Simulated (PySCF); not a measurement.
Geometry:
| atom | x (Å) | y (Å) | z (Å) |
| --- | --- | --- | --- |
| Si1 | 3.081 | 0.289 | -0.493 |
| O2 | 1.503 | -0.230 | -0.584 |
| C3 | 0.428 | 0.440 | 0.034 |
| C4 | -0.857 | -0.236 | -0.271 |
| C5 | -1.860 | 0.026 | -1.345 |
| C6 | -2.249 | 0.080 | 0.095 |
| C7 | -1.653 | -1.221 | 0.521 |
| H8 | 3.559 | 0.314 | 0.927 |
| H9 | 3.892 | -0.672 | -1.288 |
| H10 | 3.220 | 1.671 | -1.054 |
| H11 | 0.374 | 1.491 | -0.316 |
| H12 | 0.570 | 0.468 | 1.132 |
| H13 | -1.769 | 0.984 | -1.870 |
| H14 | -2.214 | -0.805 | -1.973 |
| H15 | -2.665 | 0.896 | 0.685 |
| H16 | -1.992 | -2.155 | 0.047 |
| H17 | -1.385 | -1.322 | 1.580 |

Computational details: shieldings: GIAO CAM-B3LYP/pcSseg-1, coordinates at the PBE0-D3(BJ)/def2-SVP level, in PySCF (in vacuum, no relativistic terms, a single conformation, equivalent nuclei averaged).

Chemical shifts δ = σref − σ; TMS for 13C (σ = 182.45 ppm), 1H (σ = 31.33 ppm), 29Si (σ = 343.41 ppm); 17O (σ = 338.55 ppm) against H2O, all at this level.

```
    atoms  nucleus  count  δ (ppm)
       C4      13C      1     11.8
  H13/H17       1H      2        ?
  H14/H16       1H      2     0.73
       O2      17O      1     24.5
      H15       1H      1     1.31
    C5/C7      13C      2     34.3
H8/H9/H10       1H      3     4.74
  H11/H12       1H      2        ?
       C3      13C      1     71.1
      Si1     29Si      1    -35.6
       C6      13C      1        ?
```

Fill in the missing shifts.

Results:


- C6: 2.1 ppm, three-membered-ring carbon; carbons of three-membered rings are unusually shielded
- H11/H12: 3.78 ppm, hydrogen on an sp3 CH2 bonded to O; its carbon carries O, an electronegative neighbour
- H13/H17: 1.18 ppm, hydrogen on a three-membered-ring carbon; cyclopropane-type protons are shielded by the ring

Shifts are as computed, not scaled to solution data. Of 1309 compounds with measured shifts, 239 miss one by over three times the rms of a fit or turn the order of signals round; such compounds aren't used in these exercises. Experimental scales use liquid or dissolved standards, which lie at an offset from isolated H2O (liquid H2O: subtract about 36 ppm).

Cost: the CAM-B3LYP/pcSseg-1 NMR shielding run behind this (17 atoms in its input) took 52 s of wall time on one thread of Arm Neoverse N1, with a peak memory of 1 GiB. The host was shared, so the time is rough.
